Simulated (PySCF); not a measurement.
rubidium atom (Rb), doublet (core potentials on Rb); M06/def2-TZVP in PySCF.

This input is right and runs as meant.

PySCF was given this input:
```python
from pyscf import gto, scf, dft

mol = gto.M(
    atom='''
Rb    0.000000    0.000000    0.000000
''',
    basis='def2-tzvp',
    ecp={'Rb': 'def2-tzvp'},
    charge=0,
    spin=1,
    verbose=4,
)

mf = dft.UKS(mol)
mf.xc = 'm06'
mf.kernel()
mf.analyze()
```

It converges to -24.04152 Eh.

Edit:
```diff
     atom='''
-Rb    0.000000    0.000000    0.000000
+Rb    0.00000000    0.00000000    0.00000000
+Rb    0.00000000    0.00000000    0.00000000
 ''',
```

**Question.** What does the program do after this edit?

**Answer.** The line of atom 1 was pasted twice. The program stops before any SCF cycle: `RuntimeError: Electron number 18 and spin 1 are not consistent`.

Edit:
```diff
     ecp={'Rb': 'def2-tzvp'},
-    charge=0,
+    charge=1,
     spin=1,
```

**Question.** Predict the outcome of the edited job.

**Answer.** The charge was typed as 1. The program stops before any SCF cycle: `RuntimeError: Electron number 8 and spin 1 are not consistent`.

Edit:
```diff
     charge=0,
-    spin=1,
 )
```

**Question.** What does the program do after this edit?

**Answer.** spin was left out for an open shell. The program stops before any SCF cycle: `RuntimeError: Electron number 9 and spin 0 are not consistent`.
